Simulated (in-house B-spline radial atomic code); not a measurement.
Ionisation energies with and without relativity, with size and susceptibility from the Dirac run. Dirac energy differences include first-order Breit, QED and recoil terms. NIST's values go from ground level to ground level; the uncertainty of those that are theory runs from under 0.1 % in few-electron ions to several per cent in heavy many-electron ones. Computed with a B-spline radial code for spherical atoms: non-relativistic Hartree-Fock and Dirac-Hartree-Fock, averages of the configuration (point nuclei without relativity, finite nuclei with it).

```
 ion           configuration     configuration after  ionisation non-relativistic (eV)  ionisation Dirac Breit and QED (eV)  tabulated value (eV)    tabulated kind  radius at density 0.001 (bohr)  diamagnetic susceptibility (10⁻⁶ cm³/mol)
Ir2+           [Xe] 4f14 5d7           [Xe] 4f14 5d6                             29.93                                28.83                    28  tabulated theory                           3.577                                    -33.373
Pt2+           [Xe] 4f14 5d8           [Xe] 4f14 5d7                             31.62                                30.45                    29  tabulated theory                            3.52                                    -33.265
Au2+           [Xe] 4f14 5d9           [Xe] 4f14 5d8                                 ?                                    ?                     ?  tabulated theory                               ?                                          ?
Hg2+          [Xe] 4f14 5d10           [Xe] 4f14 5d9                             35.02                                33.74                 34.49          measured                           3.408                                    -32.877
Tl2+      [Xe] 4f14 5d10 6s1          [Xe] 4f14 5d10                                 ?                                    ?                     ?          measured                               ?                                          ?
Pb2+      [Xe] 4f14 5d10 6s2      [Xe] 4f14 5d10 6s1                             26.10                                29.78               31.9373          measured                           3.728                                    -36.468
Bi2+  [Xe] 4f14 5d10 6s2 6p1      [Xe] 4f14 5d10 6s2                                 ?                                    ?                     ?          measured                               ?                                          ?
Po2+  [Xe] 4f14 5d10 6s2 6p2  [Xe] 4f14 5d10 6s2 6p1                             24.52                                25.07                  27.3    semi-empirical                            4.05                                    -41.819
At2+  [Xe] 4f14 5d10 6s2 6p3  [Xe] 4f14 5d10 6s2 6p2                             26.46                                27.08                 26.58    semi-empirical                           4.059                                    -43.429
Rn2+  [Xe] 4f14 5d10 6s2 6p4  [Xe] 4f14 5d10 6s2 6p3                             28.43                                29.12                  29.4    semi-empirical                           4.033                                    -44.591
Fr2+  [Xe] 4f14 5d10 6s2 6p5  [Xe] 4f14 5d10 6s2 6p4                             30.42                                31.18                  33.5    semi-empirical                           3.988                                    -45.418
Ra2+  [Xe] 4f14 5d10 6s2 6p6  [Xe] 4f14 5d10 6s2 6p5                             32.43                                33.29                    31  tabulated theory                           3.934                                     -45.99
Ac2+                [Rn] 7s1  [Xe] 4f14 5d10 6s2 6p6                             15.12                                16.60                17.436    semi-empirical                           4.602                                    -54.848
Th2+            [Rn] 5f1 6d1                [Rn] 5f1                             17.78                                16.61                 18.32    semi-empirical                           4.167                                    -50.204
Pa2+            [Rn] 5f2 6d1                [Rn] 5f2                             18.06                                16.92                  18.6    semi-empirical                           4.122                                     -49.77
 U2+                [Rn] 5f4                [Rn] 5f3                             21.99                                16.23                  19.8          measured                           3.834                                    -46.076
```

Fill in the row of Au2+.

ionisation non-relativistic (eV): 33.31; ionisation Dirac Breit and QED (eV): 32.09; tabulated value (eV): 30; radius at density 0.001 (bohr): 3.464; diamagnetic susceptibility (10⁻⁶ cm³/mol): -33.095.

Fill in the row of Tl2+.

ionisation non-relativistic (eV): 24.51; ionisation Dirac Breit and QED (eV): 28.11; tabulated value (eV): 29.852; radius at density 0.001 (bohr): 3.627; diamagnetic susceptibility (10⁻⁶ cm³/mol): -34.868.

Fill in the row of Bi2+.

ionisation non-relativistic (eV): 22.59; ionisation Dirac Breit and QED (eV): 23.09; tabulated value (eV): 25.57075; radius at density 0.001 (bohr): 3.966; diamagnetic susceptibility (10⁻⁶ cm³/mol): -39.587.

Timing: 64 timed runs behind this needed 0.08 to 2.6 s of wall time each (median 0.68 s), on one thread (processor not recorded).
